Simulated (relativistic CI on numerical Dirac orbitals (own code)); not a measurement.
**Cf74+: sensitivity of the levels to the model**

Base calculation: Dirac-Coulomb-Breit CI, KLI orbitals optimised for each configuration, model QED, unscaled Slater integrals.

Configurations in the expansion (outside the closed core [Ne]): 3s2 3p6 3d6, 3s2 3p5 3d7, 3s2 3p4 3d8, 3s 3p6 3d7, 3p6 3d8, 3s 3p5 3d8, 3s2 3p6 3d5 4s, 3s2 3p6 3d5 4p, 3s2 3p4 3d7 4s, 3s2 3p6 3d5 4d, 3s2 3p5 3d6 4s, 3s2 3p6 3d5 4f, 3s2 3p6 3d4 4s2, 3s 3p6 3d6 4s, 3s2 3p6 3d5 5s, 3s2 3p5 3d5 4s2. Levels of other configurations are missing.

The lowest level and the first level of each name with at least 55 % of one term (blank where a level has no safe partner in the second run):

```csv
Level,Base (eV),Shift (eV)
3s2 3p6 3d6 3F_4,0.000,0.000
3s2 3p6 3d6 3P_0,42.909,+2.102
3s2 3p6 3d6 3H_6,264.717,-1.365
3s2 3p6 3d6 3G_5,265.736,-1.012
3s2 3p6 3d6 3P_1,303.729,+0.798
3s2 3p6 3d6 3F_3,303.733,+0.570
3s2 3p6 3d6 5D_2,518.185,-0.547
3s2 3p6 3d6 5D_0,521.807,-0.340
3s2 3p6 3d6 3H_5,530.059,-1.251
3s2 3p6 3d6 1I_6,533.160,-1.555
3s2 3p6 3d6 1S_0,626.034,+2.314
3s2 3p5 3d7 5G°_6,728.472,-1.905
3s2 3p5 3d7 3P°_0,745.637,-0.750
3s2 3p5 3d7 3F°_4,768.701,-1.422
```

At this charge energies of transitions that change n are usually good to better than 1 %, and those within a shell (Δn = 0) to a few per cent.

Q: One thing was changed in a second run, which moved the levels as shown. Which?
A. configuration mixing switched off
B. Breit term removed
C. only the first 3 configurations
D. QED terms removed

A: A. Configuration mixing switched off. Without mixing, levels that were pushed by configurations of the same parity and J return to their single-configuration places.

LS names give the leading component of a level, which can be under half, so a name can repeat, a term be missing and a line seem to break the LS rules.

Time and hardware: of two timed runs behind this, the shorter needed 2.1 s of wall time and the longer 2.2 s, on one thread (processor not recorded).
